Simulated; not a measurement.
Series [SnX3]-: PBE-D4/def2-TZVPD single points on relaxed structures, gas phase. Core potentials for Sn, no spin–orbit coupling. The structures are stationary points that may keep the symmetry of their start. Remarks come from the PBE and PBE0 runs and from stability tests at other levels; not every state was tested. A HOMO above zero means that the electron is unbound at that level and held by the basis, or that self-interaction error raises the level; the energy of removing that electron tells which.

```
           species  atoms    state            geometry  HOMO (eV)  vertical IE (eV)  point group (within 0.1 Å)                         remarks
   [SnF3]- (SnF3⁻)      4  singlet  PBE0-D4/def2-TZVPD      -1.24              4.30                         C3v                               –
 [SnBr3]- (SnBr3⁻)      4  singlet  B3LYP-D4/def2-SVPD      -2.04              4.37                         C3v                               –
   [SnH3]- (SnH3⁻)      4  singlet   PBE-D4/def2-TZVPD       0.40              2.39                         C3v  HOMO above zero at PBE or PBE0
 [SnCl3]- (SnCl3⁻)      4  singlet    PBE-D4/def2-SVPD      -2.00              4.52                         C3v                               –
[SnMe3]- (C3H9Sn⁻)     13  singlet   PBE0-D4/def2-SVPD       0.47              1.98                           –  HOMO above zero at PBE or PBE0
```

The vertical IE (eV) runs from 1.98 ([SnMe3]-) to 4.52 ([SnCl3]-).

Timing: 25 of the runs behind this (inputs of 4 to 13 atoms) took 0.25 to 13 s of wall time each (median 2.9 s), on 4 threads of various Arm Neoverse and Intel Xeon processors. For example: PBE0-D4/def2-TZVPD single point (5 runs, 4 to 13 atoms), 0.45 to 8.5 s each; PBE0-D4/def2-SVPD relaxation (13 atoms), 13 s. The times give a sense of scale, and aren't a controlled comparison. The hosts were shared with other jobs. The program was a development build.
